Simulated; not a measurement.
The numbers below are computed, except where a source is named.
O7+, configuration 1s1 (the NIST ground configuration).

Level of theory: scalar-relativistic Kohn-Sham, exchange-only PBE, spin-polarised, spherical densities, point nucleus; open shells are filled with parallel spins first (a radial shooting solver on a logarithmic mesh with Libxc functionals).

Energy parts (eV):
total: -870.107
kinetic: 871.600
electron-nucleus: -1743.085
Hartree: 67.939
exchange: -66.561

Orbitals (lengths in bohr, moments of r in powers of bohr; r(max) is where P^2 peaks):
| orbital | occ. | eigenvalue (eV) | <r^4> | <r> | r(max) | <r^2> |
|---|---|---|---|---|---|---|
| 1s up | 1 | -820.4192 | 0.005636 | 0.1880 | 0.1245 | 0.04725 |

The highest occupied level is 1s up at -820.42 eV. Summed over all electrons, <r^2> = 0.04725 bohr^2, which gives a Langevin (diamagnetic) susceptibility term of -0.0374 x 10^-6 cm^3/mol.

Cost: the run behind this needed 0.03 s on one thread (processor not recorded).
